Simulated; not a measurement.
The numbers below are computed, except where a source is named.
The cadmium ion Cd+, 47 electrons, occupied as [Kr] 4d10 5s1.

Code: a radial shooting solver on a logarithmic mesh with Libxc functionals. Model: Dirac Kohn-Sham, BLYP, spin-unpolarised, spherical densities, point nucleus; speed of light set to 116.481 atomic units (0.85 times the physical value, a model run).

Energy parts (hartree):
total: -5650.38156
kinetic: 6048.40356
electron-nucleus: -13808.14241
Hartree: 2266.13135
exchange-correlation: -156.77407

Orbitals (lengths in bohr, moments of r in powers of bohr; r(90%) holds 90 % of the orbital's charge):
| orbital | occ. | eigenvalue (hartree) | r(90%) | small-component weight |
|---|---|---|---|---|
| 1s1/2 | 2 | -988.0103 | 0.0538 | 4.34e-02 |
| 2s1/2 | 2 | -148.1940 | 0.200 | 9.18e-03 |
| 2p1/2 | 2 | -137.9095 | 0.179 | 9.20e-03 |
| 2p3/2 | 4 | -127.8082 | 0.189 | 8.66e-03 |
| 3s1/2 | 2 | -27.92307 | 0.521 | 2.61e-03 |
| 3p1/2 | 2 | -23.82664 | 0.519 | 2.53e-03 |
| 3p3/2 | 4 | -22.01778 | 0.541 | 2.38e-03 |
| 3d3/2 | 4 | -14.90100 | 0.526 | 2.22e-03 |
| 3d5/2 | 6 | -14.54617 | 0.532 | 2.18e-03 |
| 4s1/2 | 2 | -4.33835 | 1.26 | 6.78e-04 |
| 4p1/2 | 2 | -3.02408 | 1.37 | 5.94e-04 |
| 4p3/2 | 4 | -2.71557 | 1.43 | 5.50e-04 |
| 4d3/2 | 4 | -0.76123 | 2.01 | 3.40e-04 |
| 4d5/2 | 6 | -0.72555 | 2.06 | 3.28e-04 |
| 5s1/2 | 1 | -0.49507 | 3.87 | 7.89e-05 |

The highest occupied level is 5s1/2 at -13.472 eV. The density falls to 0.001 e/bohr^3 at r = 3.86 bohr.

Run on one thread of a shared host, so times are rough (Intel(R) Xeon(R) Platinum 8488C): 0.13 s of CPU time, 0.13 s wall, 14 iterations on 2602 mesh points.
